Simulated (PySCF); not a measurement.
This PySCF input asks for the NMR shieldings of SMILES C(/C)(Br)=C\C(F)(F)F, C$_{4}$H$_{4}$BrF$_{3}$; the geometry comes from GFN2-xTB.

```python
import basis_set_exchange as bse
import numpy as np
from pyscf import gto, dft
from pyscf.prop import nmr

atoms = """
C    -1.985614    0.008069   -0.081572
C    -0.560994   -0.128348    0.317863
Br   -0.306864   -0.797854    2.078637
C     0.470552    0.180162   -0.461269
C     1.908030    0.046833   -0.068906
F     2.236633    0.795608    0.997214
F     2.713421    0.436301   -1.067765
F     2.259769   -1.214603    0.231396
H    -2.480874   -0.960655   -0.022805
H    -2.500060    0.680110    0.604630
H    -2.067872    0.394282   -1.093837
H     0.315073    0.559411   -1.459614
"""
names = dict.fromkeys(["C", "Br", "F", "H"], "pcSseg-1")
basis = {el: gto.basis.parse(bse.get_basis(n, elements=[el], fmt="nwchem")) for el, n in names.items()}
mol = gto.M(atom=atoms, basis=basis, charge=0, verbose=0)
mf = dft.RKS(mol, xc="PBE0")
mf.grids.level = 2
mf.grids.alignment = dft.numint.BLKSIZE   # the property module wants whole blocks of grid points
mf.conv_tol = 1e-9
mf.kernel()

calc = nmr.RKS(mf)   # GIAO
C = mf.mo_coeff
Co = C[:, mf.mo_occ > 0]
resp = mf.gen_response(singlet=True, hermi=2)
def vind(x):   # induced exchange potential for any number of trial vectors
    d = np.einsum("pi,xij,qj->xpq", C, 2 * x.reshape(-1, C.shape[1], Co.shape[1]), Co, optimize=True)
    return np.einsum("xpq,pi,qj->xij", resp(d - d.transpose(0, 2, 1)), C, Co, optimize=True).ravel()
mo1, _ = nmr.rhf.solve_mo1(calc, with_cphf=vind)
sigma = calc.kernel(mo1)
for i, s in enumerate(sigma):   # ppm
    print("%2d %-2s %9.2f" % (i, mol.atom_pure_symbol(i), np.trace(s) / 3))
```

Question: Give the expected output.

Answer: 
```
 0 C     154.78
 1 C      24.84
 2 Br   1938.31
 3 C      57.35
 4 C      56.11
 5 F     244.58
 6 F     250.49
 7 F     244.64
 8 H      29.18
 9 H      29.18
10 H      29.52
11 H      25.42
```

These numbers come from an equivalent density-fitted implementation of the same equations, which agrees with the script to about 0.01 ppm for H and up to a few tenths of a ppm for heavy atoms, so last digits may differ.

Relativistic effects, spin–orbit coupling among them, are left out; they matter for Br and for the light atoms bonded to it.

Size and cost of the density-fitted run: 180 basis functions, 26 s wall time on 1 thread of an Arm Neoverse V1, shared host; peak memory 0.89 GiB.
